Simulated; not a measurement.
# Nudged elastic band run: C₁₈Se

Input file:

```yaml
crystal:
  lattice:
    - [7.398, 0.0, 0.0]
    - [-3.699, 6.406856, 0.0]
    - [0.0, 0.0, 12.0]
  atoms:
    - { symbol: C, position: [-0.0067285, 0.0003234, 0.10329404] }
    - { symbol: C, position: [0.22246937, 0.11487229, 0.10333513] }
    - { symbol: C, position: [-0.00493997, 0.33388796, 0.07694599] }
    - { symbol: C, position: [0.22076229, 0.4467173, 0.07694742] }
    - { symbol: C, position: [-0.00495118, 0.66851578, 0.07697013] }
    - { symbol: C, position: [0.22075634, 0.7813349, 0.07695337] }
    - { symbol: C, position: [0.33104117, -0.00091896, 0.08378142] }
    - { symbol: C, position: [0.55278827, 0.11247865, 0.0789089] }
    - { symbol: C, position: [0.33106084, 0.339267, 0.08380244] }
    - { symbol: C, position: [0.55281812, 0.44762564, 0.07893513] }
    - { symbol: C, position: [0.33172866, 0.66951483, 0.07472083] }
    - { symbol: C, position: [0.5522548, 0.77977528, 0.07855569] }
    - { symbol: C, position: [0.66295877, 0.00268647, 0.07891561] }
    - { symbol: C, position: [0.88472276, 0.1161167, 0.08377969] }
    - { symbol: C, position: [0.66353965, 0.33540882, 0.07853507] }
    - { symbol: C, position: [0.88407962, 0.44571968, 0.07473367] }
    - { symbol: C, position: [0.6629863, 0.66757735, 0.07896308] }
    - { symbol: C, position: [0.88474654, 0.7759698, 0.08380168] }
    - { symbol: Se, position: [0.10814914, 0.05744712, 0.27062011] }
basis:
  ecutwfc: 420.0
kpoints:
  mp_grid: { grid: [2, 2, 1] }
hamiltonian:
  xc: pbe
scf:
  occupations: { method: gaussian, width: 0.02 }
  lower_state_search: "off"
neb:
  images: 5
  f_tol: 0.03
  initial_path: linear
  max_iterations: 19
  optimiser: fire
  final_atoms:
    - { symbol: C, position: [-0.00368037, 0.00091068, 0.07896308] }
    - { symbol: C, position: [0.21807987, 0.10930313, 0.08380168] }
    - { symbol: C, position: [-0.0037079, 0.3360198, 0.07891561] }
    - { symbol: C, position: [0.21805609, 0.44945003, 0.08377969] }
    - { symbol: C, position: [-0.00312702, 0.66874215, 0.07853507] }
    - { symbol: C, position: [0.21741295, 0.77905301, 0.07473367] }
    - { symbol: C, position: [0.32838215, 0.00184911, 0.07697013] }
    - { symbol: C, position: [0.55408967, 0.11466823, 0.07695337] }
    - { symbol: C, position: [0.32660483, 0.33365673, 0.10329404] }
    - { symbol: C, position: [0.5558027, 0.44820562, 0.10333513] }
    - { symbol: C, position: [0.32839336, 0.66722129, 0.07694599] }
    - { symbol: C, position: [0.55409562, 0.78005063, 0.07694742] }
    - { symbol: C, position: [0.66506199, 0.00284816, 0.07472083] }
    - { symbol: C, position: [0.88558813, 0.11310861, 0.07855569] }
    - { symbol: C, position: [0.6643745, 0.33241437, 0.08378142] }
    - { symbol: C, position: [0.8861216, 0.44581198, 0.0789089] }
    - { symbol: C, position: [0.66439417, 0.67260033, 0.08380244] }
    - { symbol: C, position: [0.88615145, 0.78095897, 0.07893513] }
    - { symbol: Se, position: [0.44148247, 0.39078045, 0.27062011] }
  order_check: false
```

Launched with:

```bash
$ dft run input.yaml --threads 1 --pin off --max-ram 3072MiB --backend cpu --events-out ev --progress --plain --runs-dir out
```

Output, in part (warnings, iteration lines):

```
NEB end point (image 0): max|allowed force component| = 1.263e-2 eV/Å (the criterion of neb.relax_end_points is 1.000e-2)
NEB end point (image 6): max|allowed force component| = 1.263e-2 eV/Å (the criterion of neb.relax_end_points is 1.000e-2)
NEB iter   1: max|band force component| = 1.321e0 eV/Å  barrier→ = 0.3931 eV  barrier← = 0.3931 eV  Δτ_max = 0.0219 Å  (75 SCF iters)
NEB iter   2: max|band force component| = 1.103e0 eV/Å  barrier→ = 0.3069 eV  barrier← = 0.3069 eV  Δτ_max = 0.0359 Å  (45 SCF iters)
NEB iter   3: max|band force component| = 1.197e0 eV/Å  barrier→ = 0.2845 eV  barrier← = 0.2845 eV  Δτ_max = 0.0047 Å  (38 SCF iters)
NEB iter   4: max|band force component| = 7.638e-1 eV/Å  barrier→ = 0.2614 eV  barrier← = 0.2614 eV  Δτ_max = 0.0079 Å  (33 SCF iters)
NEB iter   5: max|band force component| = 4.687e-1 eV/Å  barrier→ = 0.2407 eV  barrier← = 0.2407 eV  CI = image 4  Δτ_max = 0.0084 Å  (36 SCF iters)
NEB iter   6: max|band force component| = 5.539e-1 eV/Å  barrier→ = 0.2398 eV  barrier← = 0.2398 eV  CI = image 4  Δτ_max = 0.0006 Å  (37 SCF iters)
NEB iter   7: max|band force component| = 5.044e-1 eV/Å  barrier→ = 0.2381 eV  barrier← = 0.2381 eV  CI = image 4  Δτ_max = 0.0012 Å  (23 SCF iters)
NEB iter   8: max|band force component| = 4.660e-1 eV/Å  barrier→ = 0.2352 eV  barrier← = 0.2352 eV  CI = image 4  Δτ_max = 0.0016 Å  (27 SCF iters)
NEB iter   9: max|band force component| = 4.707e-1 eV/Å  barrier→ = 0.2319 eV  barrier← = 0.2319 eV  CI = image 4  Δτ_max = 0.0020 Å  (28 SCF iters)
NEB iter  10: max|band force component| = 4.704e-1 eV/Å  barrier→ = 0.2290 eV  barrier← = 0.2290 eV  CI = image 4  Δτ_max = 0.0026 Å  (28 SCF iters)
NEB iter  11: max|band force component| = 4.633e-1 eV/Å  barrier→ = 0.2269 eV  barrier← = 0.2269 eV  CI = image 4  Δτ_max = 0.0032 Å  (28 SCF iters)
NEB iter  12: max|band force component| = 4.506e-1 eV/Å  barrier→ = 0.2256 eV  barrier← = 0.2256 eV  CI = image 4  Δτ_max = 0.0040 Å  (28 SCF iters)
NEB iter  13: max|band force component| = 4.348e-1 eV/Å  barrier→ = 0.2243 eV  barrier← = 0.2243 eV  CI = image 4  Δτ_max = 0.0050 Å  (29 SCF iters)
NEB iter  14: max|band force component| = 4.198e-1 eV/Å  barrier→ = 0.2223 eV  barrier← = 0.2223 eV  CI = image 4  Δτ_max = 0.0060 Å  (31 SCF iters)
NEB iter  15: max|band force component| = 4.085e-1 eV/Å  barrier→ = 0.2190 eV  barrier← = 0.2190 eV  CI = image 4  Δτ_max = 0.0073 Å  (31 SCF iters)
NEB iter  16: max|band force component| = 3.993e-1 eV/Å  barrier→ = 0.2149 eV  barrier← = 0.2149 eV  CI = image 4  Δτ_max = 0.0090 Å  (32 SCF iters)
NEB iter  17: max|band force component| = 3.848e-1 eV/Å  barrier→ = 0.2113 eV  barrier← = 0.2113 eV  CI = image 4  Δτ_max = 0.0112 Å  (32 SCF iters)
NEB iter  18: max|band force component| = 3.578e-1 eV/Å  barrier→ = 0.2094 eV  barrier← = 0.2094 eV  CI = image 4  Δτ_max = 0.0135 Å  (32 SCF iters)
NEB iter  19: max|band force component| = 3.233e-1 eV/Å  barrier→ = 0.2076 eV  barrier← = 0.2076 eV  CI = image 4  Δτ_max = 0.0157 Å  (32 SCF iters)
Error: NEB band did not converge after 19 iterations: max|band force component| = 3.23e-1 eV/Å (threshold 3.0e-2); raise `neb.max_iterations` in a new run, which can start from the last band evaluated (`neb.initial_path`, with `crystal.atoms` and `neb.final_atoms` set to its first and last images), …
```

It did not converge within its limit. The band didn't meet its force threshold, so its energies are provisional: the largest band force was still 0.32 eV/Å, and over the last iterations the top stayed at 0.21 eV. Limits of this set-up: slab without dipole correction.

Final band (atoms are numbered from 1 in the order of the input):

```json
{"image": "0", "path coordinate (Å)": "0.00", "energy (eV)": "0.000", "C1–Se19 (Å)": "2.14", "C2–Se19 (Å)": "2.14", "C9–Se19 (Å)": "2.94"}
{"image": "1", "path coordinate (Å)": "0.42", "energy (eV)": "0.148", "C1–Se19 (Å)": "2.41", "C2–Se19 (Å)": "2.11", "C9–Se19 (Å)": "2.74"}
{"image": "2", "path coordinate (Å)": "0.85", "energy (eV)": "0.195", "C1–Se19 (Å)": "2.72", "C2–Se19 (Å)": "2.12", "C9–Se19 (Å)": "2.46"}
{"image": "3", "path coordinate (Å)": "1.29", "energy (eV)": "0.017", "C1–Se19 (Å)": "2.92", "C2–Se19 (Å)": "2.14", "C9–Se19 (Å)": "2.13"}
{"image": "4", "path coordinate (Å)": "1.77", "energy (eV)": "0.208", "C1–Se19 (Å)": "3.28", "C2–Se19 (Å)": "2.49", "C9–Se19 (Å)": "2.12"}
{"image": "5", "path coordinate (Å)": "2.16", "energy (eV)": "0.145", "C1–Se19 (Å)": "3.56", "C2–Se19 (Å)": "2.74", "C9–Se19 (Å)": "2.11"}
{"image": "6", "path coordinate (Å)": "2.58", "energy (eV)": "0.000", "C1–Se19 (Å)": "3.87", "C2–Se19 (Å)": "2.94", "C9–Se19 (Å)": "2.14"}
```

The run took 9.6 min on 1 CPU thread of a shared host.
